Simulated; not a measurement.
**Cost against result**

The pair of Cu⁺ (SMILES [Cu+], atom 1) and CH2F2 (SMILES FCF, atoms 2–6), both closed shells, in one local arrangement (a lower one may exist), relaxed at PBE0-D4/def2-TZVP:

```csv
atom,x (Å),y (Å),z (Å)
Cu1,-0.1761,0.4595,-2.1880
F2,-0.7691,0.8148,-0.0661
C3,0.0438,-0.1144,0.5454
F4,0.7206,-0.6916,-0.5080
H5,0.7555,0.4001,1.1881
H6,-0.5747,-0.8684,1.0286
```

Interaction energies are counterpoise-corrected; the time is that of the whole pair.

Basis: as named in each row; cores frozen in the correlated methods. The 3s and 3p shells of Cu and Zn are frozen; filled d shells are correlated. B3LYP uses VWN-RPA correlation. Extrapolation: Hartree–Fock as exp(−7.88 √X), correlation as X^−2.97.

Times are rough, for one single point on 4 threads of a shared host (Arm Neoverse V2).

The estimate by CCSD(T) at an estimated basis limit (MP2 extrapolated from triple and quadruple zeta, plus CCSD(T) − MP2 in triple zeta) is -27.88 kcal/mol.

```tsv
method	basis	time (s)	interaction energy (kcal/mol)	method less estimate
SPW92	def2-SVP	under 1	-39.17	-11.29
PBE-D4	def2-SVP	under 1	-31.44	-3.56
HF	STO-3G	under 1	-0.54	27.34
PBE0-D4	def2-SVP	under 1	-29.36	-1.48
B3LYP-D4	6-31G	under 1	-32.46	-4.58
CCSD(T)	def2-SVP	2	-24.06	3.82
PBE-D4	def2-TZVPPD	2	-30.91	-3.03
revPBE-D4	def2-TZVPPD	2	-27.77	0.11
BLYP-D4	def2-TZVPPD	2	-30.87	-2.99
PBE0-D4	def2-TZVPPD	3	-28.57	-0.69
B3LYP-D4	def2-TZVPPD	3	-29.54	-1.66
HSE06-D4	def2-TZVPPD	3	-28.45	-0.57
r2SCAN-D4	def2-TZVPPD	4	-33.33	-5.45
wB97M-V	def2-SVP	4	-29.94	-2.06
wB97X-V	def2-TZVPPD	6	-28.38	-0.50
B2PLYP	def2-TZVPPD	6	-27.34	0.54
wB97M-V	def2-TZVPPD	8	-28.47	-0.59
B97M-V	def2-TZVPPD	8	-32.16	-4.28
MP2	def2-QZVPPD	10	-26.51	1.37
PBE-D4	STO-3G	15	-30.74	-2.86
CCSD(T)	def2-TZVPPD	95	-25.42	2.46
```

T1 diagnostic: at most 0.015.
